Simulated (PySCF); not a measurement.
Unknown compound

Molecular formula: C5H10Si2. Simulated spectra:

¹H NMR (600 MHz, computed): δ 7.22 (m, 1H), 6.86 (d, 1H), 5.92 (m, 1H), 4.59 (m, 2H), 3.89 (t, 3H), 2.28 (q, 2H).

¹³C{¹H} NMR (computed): δ 157.9 (CH), 153.7 (C), 148.2 (CH), 129.0 (CH), 20.2 (CH2).

Isolated molecule, rapidly exchanging positions averaged, one computed conformer, no relativistic terms. σ from GIAO-PBE0/pcSseg-1; geometry: GFN2-xTB; PySCF 2.14.0 with density-fitted response routines.

δ = σ(ref) − σ, references computed at the same level: ¹H and ¹³C vs TMS.

Q: Which candidate is it?
A. [SiH3]CC1=CC=C[SiH2]1
B. C=C1C=CC[Si@H]1[SiH3]
C. CC#CC1[SiH2]C[SiH2]1
D. C#C[SiH2][SiH]1CCC1

A: A. 

1. The formula gives 3 degrees of unsaturation (1 ring in the answer).
2. 5 carbon signals for 5 carbons: no two carbons are equivalent.
3. Carbon types of the structure: 1 × C, 3 × CH, 1 × CH2, leaving 5 H on heteroatoms.
4. δC 157.9, 148.2, 129.0: alkene CH; an sp2 carbon of a C=C bond.
5. δC 153.7: fully substituted alkene carbon; the olefinic region.
6. δC 20.2: allylic sp3 CH2 bonded to Si.
7. δH 7.22, 6.86, 5.92: hydrogen on an alkene CH; olefinic region.
8. δH 2.28: hydrogen on an allylic sp3 CH2 bonded to Si; allylic position.

The others: CC#CC1[SiH2]C[SiH2]1 has carbons computed at 84.7, 80.6, 6.6, 5.4, -7.8, with a different DEPT pattern; C=C1C=CC[Si@H]1[SiH3] would give 8 signals for carbon-bound and other non-exchanging H, not 6; C#C[SiH2][SiH]1CCC1 would give 4 carbon signals, not 5.

Shifts are as computed. Against solution values, carbons near 30 ppm lie about +3 ppm off and those near 130 ppm about +5 ppm. Of 1211 compounds with measured shifts, 218 miss one by over three times the rms of a fit or turn the order of signals round; such compounds aren't used in these exercises. No couplings were computed; multiplicities are counted from neighbouring protons, with m where these are inequivalent, close in shift, in a saturated or five-membered ring or joined by F or P, and br s for small geminal =CH2 splittings.

Timing: 4 timed runs behind this (PBE0/pcSseg-1 NMR shielding; inputs of 17 atoms) took 26 s to 1.9 min of wall time each, on one thread of Arm Neoverse V2 or Intel Xeon at 2.5 GHz (where recorded). Some hosts were shared with other jobs, which can slow a run.
